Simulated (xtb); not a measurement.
C$_{8}$H$_{17}$Te, charge +1, singlet, from a rough starting geometry (a state made from the parent by changing its charge); xtb with GFN2-xTB.

Here is a job for xtb.
```
$ xtb mol.xyz --gfn 2 --chrg 1 --opt vtight --json

# file mol.xyz
26

C     -0.96448272    -1.62868779    -0.97718806
C      0.06914446    -2.00588244     0.01511229
C     -0.11312628    -3.21548724     0.84828208
C      1.56510361    -1.71175000    -0.28303046
Te    -1.13371181    -0.33046011     0.86975654
C     -0.34645164     1.65294583     0.18390313
C      0.98111047     1.94537132     0.87967531
C     -1.36944562     2.62610562     0.61973774
C     -0.17602228     1.74980260    -1.36064117
H     -1.79732871    -2.28762169    -1.04847055
H     -0.71566930    -1.06855892    -1.79162614
H      0.12346279    -4.17908545     0.25038092
H     -1.11917449    -3.32139103     1.21781181
H      0.59488571    -3.28252322     1.67472488
H      1.60769692    -0.83498938    -0.96904218
H      1.97015065    -2.49140377    -0.82631014
H      2.15626390    -1.47815901     0.61607536
H      1.78310966     1.11451753     0.48451888
H      1.40710663     2.93507864     0.69676966
H      0.90289592     1.76410450     1.92077358
H     -2.36546714     2.48036839     0.14989712
H     -1.52228144     2.56766156     1.75730523
H     -1.05789989     3.65813273     0.45632221
H     -1.10277493     1.50330794    -1.81870032
H      0.06056591     2.75019844    -1.68633660
H      0.62604212     1.07689177    -1.76177398
```

It wrote (shortened):

```
   ID    Z sym.   atoms
    1    6 C      1-4, 6-9
    2   52 Te     5
    3    1 H      10-26

           -------------------------------------------------
          |                Calculation Setup                |
           -------------------------------------------------

           -------------------------------------------------
          |                 G F N 2 - x T B                 |
           -------------------------------------------------

          ...................................................
          :                      SETUP                      :
          :.................................................:
          :  # basis functions                  59          :
          :  # atomic orbitals                  58          :
          :  # shells                           36          :
          :  # electrons                        54          :
          :  max. iterations                   250          :
          :  Hamiltonian                  GFN2-xTB          :
          :  restarted?                      false          :
          :  GBSA solvation                  false          :
          :  PC potential                    false          :
          :  electronic temp.          300.0000000     K    :
          :  accuracy                    1.0000000          :
          :  -> integral cutoff          0.2500000E+02      :
          :  -> integral neglect         0.1000000E-07      :
          :  -> SCF convergence          0.1000000E-05 Eh   :
          :  -> wf. convergence          0.1000000E-03 e    :
          :  Broyden damping             0.4000000          :
          :  net charge                          1          :
          :  unpaired electrons                  0          :
          ...................................................

 iter      E             dE          RMSdq      gap      omega  full diag
   1    -28.4352393 -0.284352E+02  0.375E+00    4.57       0.0  T
   2    -26.5164022  0.191884E+01  0.744E+00    4.16       1.0  T
   3    -28.8046912 -0.228829E+01  0.194E+00    3.92       1.0  T
   4    -28.7929434  0.117478E-01  0.171E+00    3.65       1.0  T
   5    -28.8085276 -0.155842E-01  0.592E-01    3.89       1.0  T
   6    -28.8105148 -0.198717E-02  0.398E-01    3.81       1.0  T
   7    -28.8105253 -0.105006E-04  0.210E-01    3.81       1.0  T
   8    -28.8107344 -0.209118E-03  0.787E-02    3.82       1.0  T
   9    -28.8107834 -0.489853E-04  0.272E-02    3.83       1.0  T
[...]
 * total energy  :   -28.4514348 Eh     change       -0.5667536E-06 Eh
 * total energy  :   -28.4514351 Eh     change       -0.2993955E-06 Eh
 * total energy  :   -28.4514355 Eh     change       -0.3765129E-06 Eh
 * total energy  :   -28.4514357 Eh     change       -0.2802784E-06 Eh
 * total energy  :   -28.4514359 Eh     change       -0.1722506E-06 Eh
 * total energy  :   -28.4514360 Eh     change       -0.1266892E-06 Eh
 * total energy  :   -28.4514361 Eh     change       -0.3635259E-07 Eh
 * total energy  :   -28.4514362 Eh     change       -0.1486595E-06 Eh
 * total energy  :   -28.4514364 Eh     change       -0.1457717E-06 Eh
 * total energy  :   -28.4514365 Eh     change       -0.1077567E-06 Eh
 * total energy  :   -28.4514366 Eh     change       -0.1059303E-06 Eh
 * total energy  :   -28.4514367 Eh     change       -0.7711415E-07 Eh
   *** GEOMETRY OPTIMIZATION CONVERGED AFTER 32 ITERATIONS ***
         :: total energy             -28.451436670046 Eh    ::
[...]
     4   6 C    3.985 --     2 C    1.043    15 H    0.970    17 H    0.966
                            16 H    0.941
     5  52 Te   2.856 --     6 C    0.885     1 C    0.853     2 C    0.673
     6   6 C    3.950 --     9 C    1.014     7 C    1.011     8 C    1.002
                             5 Te   0.885
     7   6 C    3.987 --     6 C    1.011    18 H    0.971    20 H    0.969
                            19 H    0.963
     8   6 C    3.987 --     6 C    1.002    21 H    0.967    22 H    0.964
                            23 H    0.962
     9   6 C    3.988 --     6 C    1.014    26 H    0.971    24 H    0.969
                            25 H    0.960
    10   1 H    0.988 --     1 C    0.955
    11   1 H    0.989 --     1 C    0.952
    12   1 H    0.986 --     3 C    0.943
    13   1 H    0.993 --     3 C    0.963
    14   1 H    0.992 --     3 C    0.969
    15   1 H    0.995 --     4 C    0.970
    16   1 H    0.989 --     4 C    0.941
    17   1 H    0.992 --     4 C    0.966
    18   1 H    0.995 --     7 C    0.971
    19   1 H    0.992 --     7 C    0.963
    20   1 H    0.995 --     7 C    0.969
    21   1 H    0.994 --     8 C    0.967
    22   1 H    0.995 --     8 C    0.964
    23   1 H    0.986 --     8 C    0.962
    24   1 H    0.995 --     9 C    0.969
    25   1 H    0.992 --     9 C    0.960
    26   1 H    0.996 --     9 C    0.971
 ---------------------------------------------------------------------------

Topologies differ in total number of bonds
Writing topology from bond orders to xtbtopo.mol

molecular dipole:
                 x           y           z       tot (Debye)
 q only:       -0.286      -0.703       0.001
   full:       -0.450      -0.842       0.109       2.442
molecular quadrupole (traceless):
                xx          xy          yy          xz          yz          zz
 q only:       -6.093      -1.730      14.417       0.322      -0.071      -8.324
  q+dip:       -5.814      -0.473      13.782       0.067      -0.674      -7.968
   full:       -6.312      -1.251      13.947      -0.937       0.703      -7.634

optimized geometry written to: xtbopt.xyz

           -------------------------------------------------
          | TOTAL ENERGY              -28.451436670046 Eh   |
          | GRADIENT NORM               0.000039070641 Eh/α |
          | HOMO-LUMO GAP               3.864535032026 eV   |
           -------------------------------------------------

normal termination of xtb
```
